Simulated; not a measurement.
Values are calculated unless marked as measured or tabulated.
Bk XLIX, 49 electrons, occupied as [Kr] 4d10 4f3.

Level of theory: non-relativistic Kohn-Sham, LB94 model potential, spin-polarised, spherical densities, point nucleus; open shells are filled with parallel spins first (spin-orbit coupling, left out, can overturn this in heavy ions); relativity is left out, which matters for an element this heavy (a radial shooting solver on a logarithmic mesh with Libxc functionals).

Energy parts (Ry):
part                    energy
kinetic             55248.0291
electron-nucleus  -122542.9994
Hartree             12854.0379
(The LB94 potential has no energy functional, so no total or exchange-correlation energy is given.)

Orbitals (lengths in bohr, moments of r in powers of bohr):
orbital	occ.	eigenvalue (Ry)	<r^2>	<1/r>
1s down	1	-8421.865	0.0003239	96.48
1s up	1	-8421.865	0.0003239	96.48
2s down	1	-1611.465	0.004950	22.93
2s up	1	-1611.443	0.004950	22.93
2p down	3	-1567.582	0.003627	23.00
2p up	3	-1567.566	0.003627	23.00
3s up	1	-531.0270	0.02904	9.161
3s down	1	-530.8801	0.02900	9.167
3p up	3	-509.6324	0.02638	9.128
3p down	3	-509.5185	0.02635	9.133
3d up	5	-469.7048	0.01983	9.066
3d down	5	-469.6594	0.01981	9.069
4s up	1	-238.2143	0.1154	4.464
4s down	1	-237.7217	0.1156	4.457
4p up	3	-228.1589	0.1132	4.415
4p down	3	-227.6557	0.1134	4.408
4d up	5	-209.8080	0.1061	4.319
4d down	5	-209.2834	0.1063	4.314
4f up	3	-186.1198	0.08668	4.166
4f down	0	-185.6191	0.08673	4.167
5s up	0	-136.0615	0.3370	2.594
5s down	0	-135.8701	0.3377	2.591
5p up	0	-131.1817	0.3404	2.559
5p down	0	-130.9924	0.3412	2.556

The highest occupied level is 4f up at -2532.3 eV. For comparison, the ionisation energy in NIST's Atomic Spectra Database is 2490 eV (theoretical). In exact Kohn-Sham theory the highest level is minus the ionisation energy, but local and semilocal functionals leave it too shallow, through self-interaction and a potential that decays too fast; potentials with the right tail come closer.

Run time: the calculation behind this took 0.22 s on one thread (processor not recorded).
